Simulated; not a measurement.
Input (B3LYP-D3(BJ)/def2-TZVP):

Input:
```yaml
crystal:
  periodic: [false, false, false]
  atoms:
    - {symbol: Zn, position_ang: [-0.02505621, 0.02527703, -1.93007225]}
    - {symbol: Zn, position_ang: [0.03979010, 0.03055728, 1.89965956]}
basis:
  gaussian:
    orbitals: def2-TZVP
hamiltonian:
  xc: b3lyp
  dispersion: d3bj
relax: {f_tol: 0.002, max_steps: 150}
```

End of the output:

```
relax step   1: F+E_penalty+E_count = -96842.84259539 eV  Δ(F+E_penalty+E_count) = +0.000e0 eV  max|allowed force component| = 5.418e-2 eV/Å  Δτ_max = 0.0000 Å  (26 SCF iters, accepted)
these checks for a lower state are left out or cut short: starts, cluster_reference, orbital_swaps, neighbouring_geometries, increment
integrals: 0.04 GiB planned
872 factors; integrals over basis functions are off by at most 3.1e-4 eV
mean field: 0.36 GiB planned
mean field evaluation 16: about -96842.7573 eV, gradient 4.5e-2 eV
mean field -96842.75730798 eV, -3558.9056886898 hartree, gradient 3.4e-5 eV, S^2 0.000000; 0 other end points of the search recorded, 0 dependent functions left out
the calculation of the forces begins
reference -96842.75750226 eV, -3558.9056958294 hartree; 30, 30 occupied and 66, 66 virtual orbitals, 872 factors
relax step   2: F+E_penalty+E_count = -96842.84302296 eV  Δ(F+E_penalty+E_count) = -4.276e-4 eV  max|allowed force component| = 5.368e-2 eV/Å  Δτ_max = 0.0040 Å  (19 SCF iters, accepted)
these checks for a lower state are left out or cut short: starts, cluster_reference, orbital_swaps, neighbouring_geometries, increment
integrals: 0.04 GiB planned
872 factors; integrals over basis functions are off by at most 3.5e-4 eV
mean field: 0.36 GiB planned
mean field -96842.75127245 eV, -3558.9054668882 hartree, gradient 1.1e-5 eV, S^2 0.000000; 0 other end points of the search recorded, 0 dependent functions left out
the calculation of the forces begins
reference -96842.75146183 eV, -3558.9054738477 hartree; 30, 30 occupied and 66, 66 virtual orbitals, 872 factors
relax step   3: F+E_penalty+E_count = -96842.85598129 eV  Δ(F+E_penalty+E_count) = -1.296e-2 eV  max|allowed force component| = 2.713e-3 eV/Å  Δτ_max = 0.1950 Å  (28 SCF iters, accepted)
these checks for a lower state are left out or cut short: starts, cluster_reference, orbital_swaps, neighbouring_geometries, increment
integrals: 0.04 GiB planned
872 factors; integrals over basis functions are off by at most 3.7e-4 eV
mean field: 0.36 GiB planned
mean field evaluation 32: about -96842.7504 eV, gradient 9.4e-6 eV
mean field -96842.75044014 eV, -3558.9054363012 hartree, gradient 9.2e-6 eV, S^2 0.000000; 0 other end points of the search recorded, 0 dependent functions left out
the calculation of the forces begins
reference -96842.75062929 eV, -3558.9054432525 hartree; 30, 30 occupied and 66, 66 virtual orbitals, 872 factors
relax step   4: F+E_penalty+E_count = -96842.85598888 eV  Δ(F+E_penalty+E_count) = -7.590e-6 eV  max|allowed force component| = 2.030e-3 eV/Å  Δτ_max = 0.0104 Å  (23 SCF iters, accepted)
these checks for a lower state are left out or cut short: starts, cluster_reference, orbital_swaps, neighbouring_geometries, increment
integrals: 0.04 GiB planned
872 factors; integrals over basis functions are off by at most 3.6e-4 eV
mean field: 0.36 GiB planned
mean field -96842.75077745 eV, -3558.9054486973 hartree, gradient 7.3e-5 eV, S^2 0.000000; 0 other end points of the search recorded, 0 dependent functions left out
the calculation of the forces begins
reference -96842.75096669 eV, -3558.9054556517 hartree; 30, 30 occupied and 66, 66 virtual orbitals, 872 factors
relax step   5: F+E_penalty+E_count = -96842.85599767 eV  Δ(F+E_penalty+E_count) = -8.792e-6 eV  max|allowed force component| = 1.251e-4 eV/Å  Δτ_max = 0.0041 Å  (19 SCF iters, accepted)
integrals: 0.04 GiB planned
872 factors; integrals over basis functions are off by at most 3.6e-4 eV
mean field: 0.36 GiB planned
mean field -96842.75077745 eV, -3558.9054486973 hartree, gradient 7.3e-5 eV, S^2 0.000000; 1 other end points of the search recorded, 0 dependent functions left out
the calculation of the forces begins
reference -96842.75096669 eV, -3558.9054556517 hartree; 30, 30 occupied and 66, 66 virtual orbitals, 872 factors
Total energy: -96842.85618691 eV, -3558.9093224234 hartree
Atom 0 at    -0.021581     0.025560    -1.724847 Å, force    -0.000002    -0.000000    -0.000125 eV/Å
Atom 1 at     0.036315     0.030274     1.694434 Å, force     0.000002     0.000000     0.000125 eV/Å
Dipole moment:    -0.000000     0.000000    -0.000000 e Å
```
